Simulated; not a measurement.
The numbers below are computed, except where a source is named.
Pa32+, configuration [Kr] 4d10 4f13.

Level of theory: scalar-relativistic Kohn-Sham, r2SCAN, spin-polarised, spherical densities, finite nucleus; open shells are filled with parallel spins first (spin-orbit coupling, left out, can overturn this in heavy ions); meta-GGA in the generalised Kohn-Sham scheme; Fermi nuclear charge, rms radius 5.6995 fm (a radial shooting solver on a logarithmic mesh with Libxc functionals).

Energy parts (eV):
| part | energy |
|---|---|
| total | -726732.17 |
| kinetic | 851689.03 |
| electron-nucleus | -1777357.95 |
| Hartree | 210518.90 |
| exchange-correlation | -11582.15 |

Orbitals (lengths in bohr, moments of r in powers of bohr; <r^-3> diverges for s and p1/2; r(max) is where P^2 peaks; r(90%) holds 90 % of the orbital's charge):
| orbital | occ. | eigenvalue (eV) | r(max) | <r> | r(90%) | <r^-3> |
|---|---|---|---|---|---|---|
| 1s up | 1 | -114014.9 | 0.008288 | 0.01388 | 0.0257 | - |
| 1s down | 1 | -114014.9 | 0.008288 | 0.01388 | 0.0257 | - |
| 2s up | 1 | -22061.00 | 0.04910 | 0.05824 | 0.0909 | - |
| 2s down | 1 | -22060.98 | 0.04910 | 0.05824 | 0.0909 | - |
| 2p up | 3 | -18567.55 | 0.04183 | 0.05410 | 0.0885 | 45410 |
| 2p down | 3 | -18567.52 | 0.04183 | 0.05410 | 0.0885 | 45410 |
| 3s up | 1 | -6272.832 | 0.1387 | 0.1499 | 0.220 | - |
| 3s down | 1 | -6271.158 | 0.1387 | 0.1499 | 0.220 | - |
| 3p up | 3 | -5295.374 | 0.1411 | 0.1538 | 0.230 | 11030 |
| 3p down | 3 | -5293.612 | 0.1411 | 0.1538 | 0.230 | 11040 |
| 3d up | 5 | -4431.899 | 0.1154 | 0.1399 | 0.216 | 1237 |
| 3d down | 5 | -4430.560 | 0.1154 | 0.1398 | 0.216 | 1237 |
| 4s up | 1 | -2270.301 | 0.3077 | 0.3219 | 0.459 | - |
| 4s down | 1 | -2267.964 | 0.3077 | 0.3220 | 0.459 | - |
| 4p up | 3 | -1944.188 | 0.3271 | 0.3438 | 0.494 | 2987 |
| 4p down | 3 | -1942.030 | 0.3272 | 0.3439 | 0.495 | 2983 |
| 4d up | 5 | -1610.756 | 0.3287 | 0.3530 | 0.519 | 311.1 |
| 4d down | 5 | -1608.580 | 0.3288 | 0.3531 | 0.519 | 310.6 |
| 4f up | 7 | -1260.542 | 0.2833 | 0.3413 | 0.520 | 71.69 |
| 4f down | 6 | -1258.018 | 0.2835 | 0.3416 | 0.521 | 71.60 |

The highest occupied level is 4f down at -1258.0 eV. The electron density at the nucleus is 6.283e+06 e/bohr^3 (large components only).

Cost: the run behind this needed 0.2 s of wall time on one thread (processor not recorded).
